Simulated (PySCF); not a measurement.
Members of one series of related molecules.

All values: PBE0/def2-SVPD (PySCF) at PBE0-D3(BJ)/def2-SVP geometries, gas phase, one conformer each. Core orbitals are frozen in the response; Δα² is half the sum of the squared differences of the principal polarisabilities.

(1) Rank by mean static polarisability, lowest first.
A. `C[N+](C)([AlH3-])CB(O)O`
B. `C[N+](C)([AlH3-])COC=O`
C. `C([N+]([AlH3-])(C)C)CC#N`
D. `C[N+](C)([AlH3-])CC(F)F`
E. `CC#CC[N+](C)(C)[AlH3-]`

(2) Rank by vertical ionisation energy (ΔSCF), lowest first.
A. `C[N+](C)([AlH3-])CCC#N`
B. `B(O)(O)C[N+]([AlH3-])(C)C`
C. `CCC[N+](C)(C)[AlH3-]`
D. `CC#CC[N+]([AlH3-])(C)C`
E. `C[N+](C)([AlH3-])COC=O`

(3) Rank by HOMO energy, highest first.
A. `B(O)(C[N+](C)([AlH3-])C)O`
B. `C[N+]([AlH3-])(COC=O)C`
C. `C[N+](C)([AlH3-])CCC#N`
D. `C[N+]([AlH3-])(C)CCC`

Results:

(1) D (13.58 Å³), B (14.42 Å³), A (15.00 Å³), C (15.55 Å³), E (17.03 Å³).

(2) B (8.23 eV), D (9.16 eV), C (9.39 eV), E (9.56 eV), A (9.83 eV).

(3) A (-6.30 eV), D (-7.25 eV), B (-7.39 eV), C (-7.73 eV).

All values together:

| SMILES | formula | μ (D) | HOMO (eV) | LUMO (eV) | α (Å³) | Δα (Å³) | electrons | α per electron (Å³) | ΔSCF removal energy (eV) |
| --- | --- | --- | --- | --- | --- | --- | --- | --- | --- |
| C[N+](C)([AlH3-])CB(O)O | C3H13AlBNO2 | 7.09 | -6.30 | -0.50 | 15.00 | 2.48 | 72 | 0.208 | 8.23 |
| C[N+](C)([AlH3-])CC(F)F | C4H12AlF2N | 4.16 | -7.64 | 0.13 | 13.58 | 1.15 | 74 | 0.184 | 9.80 |
| C[N+](C)([AlH3-])COC(F)F | C4H12AlF2NO | 2.85 | -7.62 | 0.09 | 14.37 | 2.48 | 82 | 0.175 | 9.80 |
| CC#CC[N+](C)(C)[AlH3-] | C6H14AlN | 5.99 | -7.32 | 0.10 | 17.03 | 7.63 | 70 | 0.243 | 9.16 |
| C[N+](C)([AlH3-])COC=O | C4H12AlNO2 | 4.64 | -7.39 | -0.58 | 14.42 | 2.39 | 72 | 0.200 | 9.56 |
| C[N+](C)([AlH3-])CCC#N | C5H13AlN2 | 4.94 | -7.73 | -0.13 | 15.55 | 4.23 | 70 | 0.222 | 9.83 |
| CCC[N+](C)(C)[AlH3-] | C5H16AlN | 5.08 | -7.25 | 0.27 | 15.36 | 2.25 | 66 | 0.233 | 9.39 |
| C[N+](C)([AlH3-])CC(F)(F)F | C4H11AlF3N | 2.94 | -7.68 | 0.04 | 13.61 | 1.50 | 82 | 0.166 | 9.85 |

Conformers: `[CH3:1][N+:2]([CH3:3])([AlH3-:4])[CH2:5][B:6]([OH:7])[OH:8]` with C1–N2–C5–B6 159°, N2–C5–B6–O7 -16°, C5–B6–O7–H -169°, C5–B6–O8–H -3°; `[CH3:1][N+:2]([CH3:3])([AlH3-:4])[CH2:5][CH:6]([F:7])[F:8]` with C1–N2–C5–C6 -175°, N2–C5–C6–F7 173°; `[CH3:1][N+:2]([CH3:3])([AlH3-:4])[CH2:5][O:6][CH:7]([F:8])[F:9]` with C1–N2–C5–O6 -61°, N2–C5–O6–C7 174°, C5–O6–C7–F8 -173°; `[CH3:1][C:2]#[C:3][CH2:4][N+:5]([CH3:6])([CH3:7])[AlH3-:8]` with C3–C4–N5–C6 -62°; `[CH3:1][N+:2]([CH3:3])([AlH3-:4])[CH2:5][O:6][CH:7]=[O:8]` with C1–N2–C5–O6 -64°, N2–C5–O6–C7 -167°, C5–O6–C7–O8 -3°; `[CH3:1][N+:2]([CH3:3])([AlH3-:4])[CH2:5][CH2:6][C:7]#[N:8]` with C1–N2–C5–C6 172°, N2–C5–C6–C7 177°; `[CH3:1][CH2:2][CH2:3][N+:4]([CH3:5])([CH3:6])[AlH3-:7]` with C1–C2–C3–N4 176°, C2–C3–N4–C5 -177°; `[CH3:1][N+:2]([CH3:3])([AlH3-:4])[CH2:5][C:6]([F:7])([F:8])[F:9]` with C1–N2–C5–C6 -60°.

By how much does the ΔSCF value exceed −ε(HOMO) over the species that have both?

By 1.84 to 2.18 eV, 2.09 eV on average, over 8 species.

Cost: 8 timed runs behind this (TDDFT PBE0/def2-SVPD; inputs of 20 to 23 atoms) took 4.3 to 10 min of wall time each (median 7 min), on one thread of various Arm Neoverse and Intel Xeon processors. The hosts were shared, so the times are rough.
